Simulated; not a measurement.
Results of a calculation; reference values are marked as such.
Effect of the nuclear size on neutral lawrencium, [Rn] 5f14 7s2 7p1. Level of theory: Dirac Kohn-Sham, relativistic LDA (MacDonald-Vosko exchange, VWN5 correlation), spin-unpolarised, spherical densities, finite nucleus; open shells are shared between the two j in proportion to 2j + 1; Fermi nuclear charge, rms radius 5.95 fm (a radial shooting solver on a logarithmic mesh with Libxc functionals). The rms radius is varied about that value; shifts are against it.

rms radius (fm)  total energy shift (eV)  density at nucleus (e/bohr^3)  1s1/2 shift (meV)  2s1/2 shift (meV)  6s1/2 shift (meV)  6p1/2 shift (meV)  7s1/2 shift (meV)  7p1/2 shift (meV)  7p3/2 shift (meV)
5.2627                              -230                      1.689e+07             -85000             -16200              -58.4              -1.44              -4.33              0.880              0.911
5.4589                              -165                      1.643e+07             -60900             -11600              -41.9              -1.04              -3.10              0.630              0.653
5.9465                                 0                      1.542e+07              0.000              0.000              0.000              0.000              0.000              0.000              0.000
6.2557                               106                      1.485e+07              39300               7490               27.0              0.680               2.00             -0.406             -0.421
6.559                                212                      1.433e+07              78400              14900               53.8               1.36               3.98             -0.809             -0.840

Slopes of the eigenvalues against <r^2> in GHz/fm^2, as finite differences over the two radii next to the reference (eigenvalue slopes, not the field-shift constants of lines): 1s1/2 2600000, 2s1/2 495000, 6s1/2 1780, 6p1/2 44.5, 7s1/2 132, 7p1/2 -26.8, 7p3/2 -27.8.

Timing: 5 timed runs behind this needed 0.23 s of wall time each, on one thread (processor not recorded).
